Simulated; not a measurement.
```yaml
crystal:
  periodic: [false, false, false]
  atoms:
    - {symbol: Br, position_ang: [-2.658518, -1.189524, -0.125342]}
    - {symbol: C, position_ang: [-0.545814, 3.218090, -1.471505]}
    - {symbol: C, position_ang: [-0.079719, 2.158076, -2.263472]}
    - {symbol: C, position_ang: [0.140459, 0.900985, -1.684987]}
    - {symbol: C, position_ang: [-0.099192, 0.673919, -0.313233]}
    - {symbol: C, position_ang: [-0.557634, 1.759432, 0.465014]}
    - {symbol: C, position_ang: [-0.785302, 3.022545, -0.102938]}
    - {symbol: I, position_ang: [-0.916088, 1.504557, 2.542032]}
    - {symbol: C, position_ang: [-0.887750, -1.624930, 0.421976]}
    - {symbol: C, position_ang: [-0.646593, -2.888799, 0.981488]}
    - {symbol: C, position_ang: [0.652370, -3.226481, 1.388133]}
    - {symbol: C, position_ang: [1.701429, -2.308133, 1.229601]}
    - {symbol: C, position_ang: [1.445679, -1.047664, 0.672841]}
    - {symbol: C, position_ang: [0.147021, -0.676706, 0.267417]}
    - {symbol: H, position_ang: [-0.722999, 4.209842, -1.915570]}
    - {symbol: H, position_ang: [0.109971, 2.308741, -3.337040]}
    - {symbol: H, position_ang: [0.496464, 0.060292, -2.300112]}
    - {symbol: H, position_ang: [-1.141286, 3.852601, 0.524059]}
    - {symbol: H, position_ang: [-1.476013, -3.601551, 1.093213]}
    - {symbol: H, position_ang: [0.842176, -4.218683, 1.825717]}
    - {symbol: H, position_ang: [2.722038, -2.571202, 1.546211]}
    - {symbol: H, position_ang: [2.259303, -0.315415, 0.556487]}
basis:
  gaussian: {orbitals: def2-TZVP}
magnetization: {spin_polarized: true, initial_magnetization: 2}
hamiltonian: {xc: pbe0, dispersion: d4}
scf: {omitted_lower_state_checks: [starts]}
output: {orbitals: {seedname: orbitals}}
```

```sh
$ dft run in.yaml --threads 4 --pin off --events-out ev --progress --plain --max-ram 6963MiB
```

(1) Does this run fit into the memory that it is given?

Answers

(1) No. It has 518 basis functions, and the program plans for 10 GiB where 7 GiB are given.

Cost: the PBE0-D4/def2-TZVP single point behind this (22 atoms in its input) lasted 4.8 s of wall time on 4 threads of AMD EPYC 9R45. The host was shared with other jobs. The program was a development build.
